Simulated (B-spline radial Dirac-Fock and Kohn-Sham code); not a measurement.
## Electron momentum distribution of Ac³⁴⁺: Compton profiles

System: actinium as Ac³⁴⁺, configuration 1s2 2s2 2p6 3s2 3p6 3d10 4s2 4p6 4d10 4f9.

Input of the calculation (task.json; shells as n, l, electrons):

```json
{"items": [{
  "Z": 89,
  "q": 34,
  "cfg": [[1, 0, 2], [2, 0, 2], [2, 1, 6], [3, 0, 2], [3, 1, 6], [3, 2, 10], [4, 0, 2], [4, 1, 6], [4, 2, 10], [4, 3, 9]],
  "A": 227,
  "rrms": 5.6697,
  "do": ["scatter"],
  "s": [0.0, 0.09, 0.1, 0.13, 0.16, 0.19, 0.24, 0.29, 0.36, 0.44, 0.54, 0.66, 0.81, 1.0, 1.23, 1.51, 1.85, 2.27, 2.79, 3.42, 4.2, 5.15, 6.32],
  "pz": [0, 0.1, 0.14, 0.2, 0.28, 0.39, 0.56, 0.78, 1.1, 1.6, 2.2, 3.1, 4.3, 6.1, 8.6, 12.0, 17.0, 24.0, 34.0, 48.0, 68.0],
  "hv_scatter": [2000, 5000, 17479.3, 20000, 100000, 200000, 500000, 1000000]
}]}
```

Run with: `python xray_run.py task.json out`

Level of theory: the impulse approximation on configuration-average Dirac-Fock orbitals; a B-spline atomic structure program. pz is in atomic units of momentum; subshell profiles are per electron, for a selection of subshells; open shells are spread over both j values by their weights.

```tsv
pz	J total	J 1s1/2	J 4s1/2	J 4d3/2	J 4f7/2
0	2.467	0.00782	0.117	0.0583	0.0456
0.56	2.460	0.00782	0.114	0.0583	0.0456
0.78	2.455	0.00782	0.111	0.0583	0.0456
1.1	2.442	0.00782	0.107	0.0583	0.0456
1.6	2.415	0.00782	0.0964	0.0583	0.0456
2.2	2.367	0.00781	0.0815	0.0581	0.0456
3.1	2.263	0.00780	0.0578	0.0574	0.0456
4.3	2.065	0.00778	0.0323	0.0542	0.0450
6.1	1.680	0.00774	0.0151	0.0424	0.0416
8.6	1.156	0.00765	0.0130	0.0207	0.0308
12	0.7059	0.00750	0.00816	0.00519	0.0151
17	0.3906	0.00719	0.00181	0.00256	0.00405
24	0.1937	0.00663	0.00127	0.00188	0.000601
34	0.08434	0.00568	0.000473	0.000564	4.97e-05
48	0.03351	0.00431	6.03e-05	8.71e-05	2.65e-06
68	0.01269	0.00271	4.00e-05	8.47e-06	< 1e-6
```

J(0) = 2.467. The 4d5/2 subshell gives the largest part, 15 %.

Mean momentum ⟨p⟩ by subshell (a.u.): 1s1/2 105, 2s1/2 37.2, 2p1/2 48.4, 2p3/2 39.8, 3s1/2 18.6, 3p1/2 22.1, 3p3/2 19.6, 3d3/2 23.5, 3d5/2 22.7, 4s1/2 10.3, 4p1/2 11.6, 4p3/2 10.6, 4d3/2 11.9, 4d5/2 11.6, 4f5/2 12.8, 4f7/2 12.7.
